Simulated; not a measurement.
System: CH₇OSi₂, charge 0, multiplicity 2. It need not be the lowest isomer of its formula. 
Geometry from a B3LYP-D3(BJ)/def2-TZVP optimisation:
SMILES: [CH2][SiH2]O[SiH3]
```xyz
11

C     -2.5327     0.0873     0.0421
Si    -0.9303    -0.6622    -0.4363
O      0.2861     0.2577     0.1635
Si     1.8929     0.5048     0.3415
H     -3.4851    -0.3449    -0.2458
H     -2.6005     0.9935     0.6331
H     -0.8078    -0.7429    -1.9151
H     -0.8155    -2.0445     0.0970
H      2.5396     0.6522    -0.9837
H      2.5118    -0.6375     1.0545
H      2.0888     1.7420     1.1270
```
Charge 0, spin multiplicity 2.

Total electronic energies in hartree. Cores are frozen in the correlated levels unless marked. UHF or UKS for open shells. Spin-orbit coupling is left out. No relativistic terms. CBS(X,Y): correlation extrapolated as X^-3; Hartree-Fock from the larger set. [CCSD(T)-MP2]/basis is that difference in the basis named.

| level | program | energy (Eh) |
|---|---|---|
| HF/cc-pV(T+d)Z | unnamed code | -694.80879 |
| HF/cc-pwCVTZ | unnamed code | -694.81190 |
| PBE-D4/def2-TZVPD | unnamed code + dftd4 | (withheld) |
| B3LYP-D4/def2-TZVPD | unnamed code + dftd4 | -696.68065 |
| B3LYP/def2-TZVPD | unnamed code | -696.66774 |
| PBE0/def2-SVP | unnamed code | -695.88033 |
| PBE0-D3(BJ)/def2-TZVP | unnamed code + dftd3 | -696.23879 |
| HSE06/def2-TZVPD | unnamed code | -696.21288 |
| CAM-B3LYP-D4/def2-TZVPD | unnamed code + dftd4 | -696.59060 |
| B2GP-PLYP-D3(BJ)/def2-TZVPD | unnamed code + dftd3 | -696.18324 |
| B2GP-PLYP-D4/def2-TZVPD | unnamed code + dftd4 | -696.18036 |
| B2PLYP-D3(BJ)/def2-TZVPD | unnamed code + dftd3 | -696.28795 |
| RPA@PBE/cc-pV(T+d)Z | unnamed code | -695.87029 |
| RI-MP2/aug-cc-pV(T+d)Z | unnamed code | -695.44902 |
| RI-MP2/cc-pV(Q+d)Z | unnamed code | -695.49807 |
| SCS-MP2/cc-pVTZ | unnamed code | -695.43738 |
| CCSD/STO-3G | unnamed code | -686.71583 |
| CCSD/6-31G | unnamed code | -694.85885 |
| CCSD/cc-pV(Q+d)Z | unnamed code | -695.54572 |
| CCSD(T)/cc-pV(T+d)Z | unnamed code | -695.51027 |
| CCSD(T) with core electrons (1s frozen past Ne)/cc-pwCVTZ | unnamed code | -696.14099 |
| RI-MP2/CBS(cc-pV(T+d)Z,cc-pV(Q+d)Z)+[CCSD(T)-MP2]/cc-pV(Q+d)Z | unnamed code | -695.6051 |
| CCSD(T)/CBS(cc-pV(T+d)Z,cc-pV(Q+d)Z) | unnamed code | -695.6026 |

Problem. What belongs in the gaps?

Solution. 
- PBE-D4/def2-TZVPD, energy (Eh): -696.16653
